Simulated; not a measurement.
Values are calculated unless marked as measured or tabulated.
Spin moment (Bohr magnetons)/spin density at the nucleus (e/bohr^3) across the periodic table, ions of charge +1 in their NIST ground configurations, period by period with the f blocks last; some elements are not shown. Level of theory: scalar-relativistic Kohn-Sham, r2SCAN, spin-polarised, spherical densities, finite nucleus; open shells are filled with parallel spins first (spin-orbit coupling, left out, can overturn this in heavy ions); meta-GGA in the generalised Kohn-Sham scheme; Fermi nuclear charge, rms radius of each element as measured or else 0.836 A^(1/3) + 0.57 fm (a radial shooting solver on a logarithmic mesh with Libxc functionals).

Be 1/1.03  C 1/0.0174  N 2/0.0565  O 3/0.0979  F 2/0.0653  Ne 1/0.0230
Mg 1/2.35  Si 1/-0.108  P 2/-0.0639  S 3/0.0752  Cl 2/0.227  Ar 1/0.160
Ca 1/2.99  Sc 2/3.59  Ti 3/4.17  V 4/-0.964  Cr 5/-1.21  Mn 6/6.13  Fe 5/7.13  Co 2/-0.457  Ni 1/-0.228  Zn 1/11.5  Ge 1/-0.758  As 2/-1.03  Se 3/-0.999  Br 2/-0.0352  Kr 1/0.173
Sr 1/7.49  Zr 3/10.3  Nb 4/-3.73  Mo 5/-4.80  Tc 6/13.8  Ru 3/-2.91  Rh 2/-1.89  Pd 1/-0.901  Cd 1/27.6  Sn 1/-1.99  Sb 2/-2.96  Te 3/-3.33  I 2/-0.923  Xe 1/-0.0464
Ba 1/16.5  Hf 1/1.62  Ta 4/74.8  W 5/84.3  Re 6/93.7  Os 5/112  Ir 4/132  Pt 1/-5.96  Hg 1/196  Pb 1/-16.3  Bi 2/-28.2  Po 3/-37.0  At 2/-19.1  Rn 1/-7.10
Ra 1/110  Rf 1/11.1  Db 2/30.1  Sg 3/49.2  Bh 4/65.3  Hs 5/77.8
La 2/-3.70  Ce 3/-3.22  Pr 4/23.5  Nd 5/26.4  Pm 6/29.5  Sm 7/32.7  Eu 8/36.4  Gd 9/42.1  Tb 6/40.4  Dy 5/41.6  Ho 4/43.1  Er 3/44.4  Tm 2/45.7  Yb 1/46.8
Th 1/5.78  Pa 2/6.65  U 3/9.35  Np 6/198  Pu 7/194  Am 8/210  Cm 7/16.4  Bk 6/251  Cf 5/272  Es 4/296  Fm 3/323  Md 2/353  No 1/386

Timing: 88 timed runs behind this took 0.14 to 0.46 s of wall time each (median 0.29 s), on one thread (processor not recorded).
